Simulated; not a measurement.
Consider the formal exchange of groups at a Ge–O bond: `[OH][GeH2][SiH2]S` + `CCCF` → `S[SiH2][GeH3]` + `OCCCF`.

Calculated with an electronic-structure code (gas phase, PBE0-D4/def2-TZVP geometries, no zero-point term in ΔE). CCSD(T)/CBS adds triple-zeta CCSD(T) − MP2 to the extrapolated MP2 energy (def2 sets, frozen cores). Functionals use def2-TZVPP. B3LYP here is the variant with VWN-RPA as its local correlation; programs differ in this. For Ge outer-core shells are correlated without core-valence functions, which leaves a few kJ/mol of doubt a bond. Scalar relativity is left out up to krypton. Each species was taken in one conformer, which may not be the lowest.

| level | ΔE (kcal/mol) | difference from CCSD(T)/CBS |
| --- | --- | --- |
| PBE-D4 | 24.0 | -1.4 |
| r2SCAN-D4 | 25.1 | -0.3 |
| PBE0-D4 | 23.9 | -1.5 |
| ωB97X-V | 24.5 | -0.9 |
| B2PLYP | 25.7 | 0.3 |
| r2SCAN | 25.0 | -0.4 |
| PBE0 | 23.5 | -1.9 |
| B3LYP | 24.4 | -1.0 |
| HF/def2-TZVPP | 24.2 | -1.2 |
| SCS-MP2/def2-TZVPP | 26.6 | 1.2 |
| CCSD(T)/def2-TZVPP | 25.2 | -0.2 |
| HF/def2-QZVPP | 24.2 | -1.2 |
| MP2/def2-QZVPP | 27.4 | 2.0 |
| SCS-MP2/def2-QZVPP | 26.7 | 1.3 |
| HF/CBS(def2) | 24.2 | -1.2 |
| CCSD/CBS(def2) | 25.1 | -0.3 |
| CCSD(T)/CBS | 25.4 | 0 |

Largest T1 diagnostic among the species: 0.012.

In def2-TZVPP, CCSD(T) changes the Hartree–Fock value by +1.0 kcal/mol (the triples alone add +0.3 kcal/mol) and MP2 changes it by +3.1 kcal/mol. The D4 term adds +0.8 kcal/mol with B3LYP and +0.4 kcal/mol with PBE0; it sums over pairs of atoms, weighted by their polarisabilities, and B3LYP, whose exchange is more repulsive, gets the larger term.

CCSD(T)/CBS has its own doubt, a few kJ/mol and more with outer-core shells, so smaller differences from it don't rank the levels.

Wall-clock times of runs on species here (9 to 12 atoms): PBE-D4/def2-TZVPP single point (4 runs), 1.7 to 6 s each; r2SCAN-D4/def2-TZVPP single point (4 runs), 2.6 to 13 s each; PBE0-D4/def2-TZVP relaxation (4 runs), 10 to 76 s each; PBE0-D4/def2-TZVP vibrational analysis (2 runs), 71 s to 4.4 min each. They ran on 2 to 4 threads of various AMD EPYC, Arm Neoverse and Intel Xeon processors. The hosts were shared, so the times are rough. The program was a development build.
